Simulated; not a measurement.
The xenon ion Xe2+, 52 electrons, occupied as [Kr] 4d10 5s2 5p4.

Method: Dirac Kohn-Sham, PBE, spin-unpolarised, spherical densities, finite nucleus; open shells fill j = l - 1/2 first; Fermi nuclear charge, rms radius 4.7859 fm; computed with a radial shooting solver on a logarithmic mesh with Libxc functionals.

Energy parts (hartree):
part                        energy
total                  -7448.78021
kinetic                 7913.18501
electron-nucleus      -18072.32563
Hartree                 2896.89565
exchange-correlation    -186.53523

Orbitals (lengths in bohr, moments of r in powers of bohr; r(max) is where P^2 peaks; r(90%) holds 90 % of the orbital's charge):
| orbital | occ. | eigenvalue (hartree) | r(90%) | <r^4> | <r^2> | r(max) | small-component weight |
|---|---|---|---|---|---|---|---|
| 1s1/2 | 2 | -1262.916 | 0.0480 | 2.435e-06 | 0.0009638 | 0.01715 | 3.96e-02 |
| 2s1/2 | 2 | -197.1432 | 0.177 | 0.0004112 | 0.01543 | 0.09710 | 8.50e-03 |
| 2p1/2 | 2 | -185.2699 | 0.158 | 0.0002617 | 0.01139 | 0.07438 | 8.53e-03 |
| 2p3/2 | 4 | -173.3398 | 0.166 | 0.0003164 | 0.01267 | 0.07927 | 8.08e-03 |
| 3s1/2 | 2 | -40.94680 | 0.450 | 0.01748 | 0.1072 | 0.2791 | 2.54e-03 |
| 3p1/2 | 2 | -36.01077 | 0.445 | 0.01659 | 0.1019 | 0.2656 | 2.48e-03 |
| 3p3/2 | 4 | -33.74472 | 0.462 | 0.01919 | 0.1099 | 0.2764 | 2.36e-03 |
| 3d3/2 | 4 | -25.05864 | 0.438 | 0.01543 | 0.09195 | 0.2242 | 2.24e-03 |
| 3d5/2 | 6 | -24.57974 | 0.443 | 0.01615 | 0.09424 | 0.2272 | 2.20e-03 |
| 4s1/2 | 2 | -8.02500 | 1.03 | 0.4936 | 0.5800 | 0.6614 | 7.38e-04 |
| 4p1/2 | 2 | -6.27715 | 1.09 | 0.6073 | 0.6332 | 0.6772 | 6.75e-04 |
| 4p3/2 | 4 | -5.82501 | 1.13 | 0.7030 | 0.6810 | 0.7013 | 6.37e-04 |
| 4d3/2 | 4 | -2.99700 | 1.32 | 1.304 | 0.8802 | 0.7434 | 4.95e-04 |
| 4d5/2 | 6 | -2.92380 | 1.33 | 1.371 | 0.9020 | 0.7518 | 4.85e-04 |
| 5s1/2 | 2 | -1.43839 | 2.58 | 19.04 | 3.590 | 1.601 | 1.44e-04 |
| 5p1/2 | 2 | -1.01339 | 2.98 | 33.68 | 4.703 | 1.788 | 1.10e-04 |
| 5p3/2 | 2 | -0.95704 | 3.09 | 39.13 | 5.072 | 1.858 | 1.03e-04 |

The highest occupied level is 5p3/2 at -26.042 eV. Summed over all electrons, <r^2> = 42.71 bohr^2, which gives a Langevin (diamagnetic) susceptibility term of -33.8 x 10^-6 cm^3/mol. The density falls to 0.001 e/bohr^3 at r = 3.86 bohr. The electron density at the nucleus is 2.716e+05 e/bohr^3.

Cost: the run behind this took 0.11 s of wall time on one thread (processor not recorded).
